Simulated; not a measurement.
All-electron atom: I3+ in [Kr] 4d10 5s2 5p2. Calculated with a radial shooting solver on a logarithmic mesh with Libxc functionals: Dirac Kohn-Sham, PBE, spin-unpolarised, spherical densities, point nucleus; open shells fill j = l - 1/2 first.

Unscreened Slater integrals over Kohn-Sham orbitals (eV). Large and small components are both included. Empty in this configuration: 5p3/2.

F0(5p1/2,5p1/2): 11.826
F0(5p1/2,5s1/2): 12.504
G1(5p1/2,5s1/2): 8.5264
F0(5p1/2,4d5/2): 14.635
G3(5p1/2,4d5/2): 1.3384
F0(5p1/2,4d3/2): 14.658
G1(5p1/2,4d3/2): 1.4082
F0(5p1/2,5p3/2): 11.626
G2(5p1/2,5p3/2): 6.3050
F0(5s1/2,5s1/2): 13.355
F0(5s1/2,4d5/2): 16.226
G2(5s1/2,4d5/2): 2.0764
F0(5s1/2,4d3/2): 16.256
G2(5s1/2,4d3/2): 2.0105
F0(5s1/2,5p3/2): 12.257
G1(5s1/2,5p3/2): 8.1407
F0(4d5/2,4d5/2): 26.673
F2(4d5/2,4d5/2): 13.513
F4(4d5/2,4d5/2): 8.9701
F0(4d5/2,4d3/2): 26.833
F2(4d5/2,4d3/2): 13.589
G2(4d5/2,4d3/2): 13.576
G4(4d5/2,4d3/2): 9.0133
F0(4d5/2,5p3/2): 14.211
F2(4d5/2,5p3/2): 4.0855
G1(4d5/2,5p3/2): 1.2797
G3(4d5/2,5p3/2): 1.2027
F0(4d3/2,4d3/2): 26.996
F2(4d3/2,4d3/2): 13.671
F0(4d3/2,5p3/2): 14.232
F2(4d3/2,5p3/2): 4.0390
G1(4d3/2,5p3/2): 1.2398
G3(4d3/2,5p3/2): 1.1727
F0(5p3/2,5p3/2): 11.440
F2(5p3/2,5p3/2): 6.2314

Cost: the calculation behind this took 0.13 s (wall time) on one thread of Arm Neoverse V2. The host was shared with other jobs, which can slow a run.
